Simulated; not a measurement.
Basis sets compared for fac-[Mn(NCS)3(NH3)3]- (C₃H₉MnN₆S₃⁻). Total charge -1; doublet. Geometry PBE-D4/def2-SVP. The program on 2 threads of AMD EPYC 7R13 on a shared host and a share (18 GiB) of an NVIDIA H100 80GB HBM3; times are rough, and most runs start from earlier orbitals.

```xyz
22

Mn    0.140   -0.011   -0.197
N    -0.730    0.048   -1.902
C    -1.589    0.110   -2.740
S    -2.771    0.196   -3.868
N     0.890   -0.062    1.764
H     0.293    0.005    2.600
H     1.576    0.709    1.808
H     1.429   -0.940    1.832
N     1.453    1.362   -0.435
C     2.130    2.341   -0.261
S     3.041    3.676   -0.008
N    -1.357   -1.413    0.251
H    -1.941   -1.365    1.098
H    -0.879   -2.328    0.252
H    -1.989   -1.413   -0.566
N     1.231   -1.569   -0.422
C     1.747   -2.637   -0.228
S     2.441   -4.093    0.050
N    -1.130    1.604    0.237
H    -0.518    2.435    0.217
H    -1.702    1.659    1.091
H    -1.765    1.687   -0.573
```

Single mean-field runs in def2-TZVP are fitted with def2-universal-jkfit. At PBE-D4/def2-SVP the highest occupied level of the charge -1 doublet lies above zero (up to 0.53 eV). By energy differences its removal costs 2.40 eV (vertical, to the charge 0 triplet, at PBE0-D4/def2-TZVP). At PBE0-D4/def2-TZVP a quartet of charge -1 lies 0.68 eV below the doublet, each at its own geometry.

```tsv
level	functions	energy (Eh)	HOMO (eV)	LUMO (eV)	wall time
PBE-D4/def2-SVP	256	-2791.9539	0.53	1.03	7 s
PBE0-D4/def2-SVP	256	-2792.0414	-1.18	2.52	6 s
```

Question: Estimate the rows for PBE-D4/def2-TZVP (with forces), PBE0-D4/def2-TZVP.

Answer: 
| level | functions | energy (Eh) | HOMO (eV) | LUMO (eV) | wall time |
| --- | --- | --- | --- | --- | --- |
| PBE-D4/def2-TZVP (with forces) | 489 | -2793.0524 | -0.01 | 0.47 | 8 s |
| PBE0-D4/def2-TZVP | 489 | -2793.1240 | -1.59 | 2.05 | 7 s |
